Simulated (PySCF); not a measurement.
Species: Ag(CO)Cl, CAgClO (singlet state).
Geometry (PBE0-D3(BJ)/def2-SVP, Å), atoms numbered from 1 in this order:
```xyz
4
CAgClO angstrom
Ag    -0.0122    0.0105   -0.7149
C     -0.0062    0.0050    1.2865
O      0.0164   -0.0143    2.4128
Cl     0.0019   -0.0013   -2.9845
```

Method: PBE0-D3(BJ)/def2-SVP geometry optimisation, gas phase, def2 core potentials past Kr in PySCF 2.14.0.

Which atoms are bound to Ag1, and at what distances?

2 atoms: C2 2.001 Å, Cl4 2.270 Å. The nearest atom not counted as bound is O3, at 3.13 Å.

What is the shape at Ag1?

Linear: angle 179.3°.

What are the other bond lengths?

C2–O3 1.127 Å.

Give some angles away from the centre.

Ag1–C2–O3 178.7°.

Charge 0, singlet. No frequency check.


Species: SbH2I.
Geometry (PBE0-D3(BJ)/def2-SVP, Å), atoms numbered from 1 in this order:
```
atom  x, y, z in Å
Sb1    0.123    0.157    0.838
H2     1.549    0.206   -0.121
H3    -0.569    1.405   -0.120
I4    -1.019   -1.858   -0.628
```

The calculation used PBE0-D3(BJ)/def2-SVP geometry optimisation, gas phase, def2 core potentials past Kr in PySCF.

Task: Which atoms are bound to Sb1, and at what distances?

Result: 3 atoms: H2 1.719 Å, H3 1.719 Å, I4 2.741 Å.

Task: List the angles at Sb1.

Result: 
```
    angle  degrees  distance of the outer atoms (Å)
H2–Sb1–I4     93.9                             3.33
H3–Sb1–I4     93.9                             3.33
H2–Sb1–H3     90.1                             2.43
```

Task: What is the shape at Sb1?

Result: Pyramidal: angles 93.9°, 93.9° and 90.1°, sum 277.9°, 1.07 Å off the plane of its three neighbours.

Point group: Cs (every atom within 0.08 Å of its image). Charge 0, singlet. Stationary, but not proved a minimum.

Of two timed runs behind this (PBE0-D3(BJ)/def2-SVP geometry optimisation; inputs of 4 atoms), the shorter needed 9.9 s of wall time and the longer 11 s, on one thread of Intel Xeon 6975P-C (where recorded). Some hosts were shared with other jobs, which can slow a run.
